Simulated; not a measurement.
```yaml
crystal:
  periodic: [false, false, false]
  atoms:
    - {symbol: B, position_ang: [-2.054003, -0.536741, 0.678531]}
    - {symbol: C, position_ang: [-0.853400, -0.943419, -0.432516]}
    - {symbol: B, position_ang: [0.403704, -0.222501, 0.086665]}
    - {symbol: N, position_ang: [1.121268, -0.672721, 1.130293]}
    - {symbol: Si, position_ang: [1.244983, 1.514652, -0.566036]}
    - {symbol: H, position_ang: [-2.548830, 0.658703, 0.466486]}
    - {symbol: H, position_ang: [-2.131687, -1.201627, 1.442332]}
    - {symbol: H, position_ang: [-1.105210, -0.491140, -1.586806]}
    - {symbol: H, position_ang: [-0.600596, -1.673607, -0.642614]}
    - {symbol: H, position_ang: [1.778248, -0.425473, 1.705784]}
    - {symbol: H, position_ang: [0.663451, -1.469381, 1.653179]}
    - {symbol: H, position_ang: [2.339951, 2.065130, -0.104185]}
    - {symbol: H, position_ang: [0.130113, 2.636592, -0.881863]}
    - {symbol: H, position_ang: [1.548896, 1.136263, -2.211508]}
basis:
  gaussian: {orbitals: def2-mTZVPP}
hamiltonian: {xc: {name: B3LYP-D3}}
output: {forces: true}
```

```sh
$ dft run in.yaml --threads 4 --pin off --events-out ev --progress --plain --max-ram 10444MiB
```

Shortened log:

```
Error: YAML parse error: error: line 20 column 19: hamiltonian.xc: no functional is named "B3LYP-D3"; the names, which are not case-sensitive, are SVWN5, SPW92, PBE, PBE0, PBEsol, revPBE, revPBE0, RPBE, rPW86-PBE, HSE06, wPBEh, LC-wPBE, HISS, HF, BLYP, B3LYP, B3LYP5, BHLYP, CAM-B3LYP, r2SCAN, r2SCANh, r2SCAN0, r2SCAN50, B97, wB97, wB97X, wB97X-V, B97M-V, wB97M-V, B2PLYP, B2GP-PLYP, PBE0-DH, PBE-QIDH
  --> <input>:20:19
   |
18 | basis:
19 |   gaussian: {orbitals: def2-mTZVPP}
20 | hamiltonian: {xc: {name: B3LYP-D3}}
   |                   ^ hamiltonian.xc: no functional is named "B3LYP-D3"; the names, which are not case-sensitive, are SVWN5, SPW92, PBE, PBE0, PBEsol, revPBE, revPBE0, RPBE, rPW86-PBE, HSE06, wPBEh, LC-wPBE, HISS, HF, BLYP, B3LYP, B3LYP5, BHLYP, CAM-B3LYP, r2SCAN, r2SCANh, r2SCAN0, r2SCAN50, B97, wB97, wB97X, wB97X-V, B97M-V, wB97M-V, B2PLYP, B2GP-PLYP, PBE0-DH, PBE-QIDH
21 | output: {forces: true}
   |
```

In this input the method's name isn't one that the program takes here. The program refused the input.
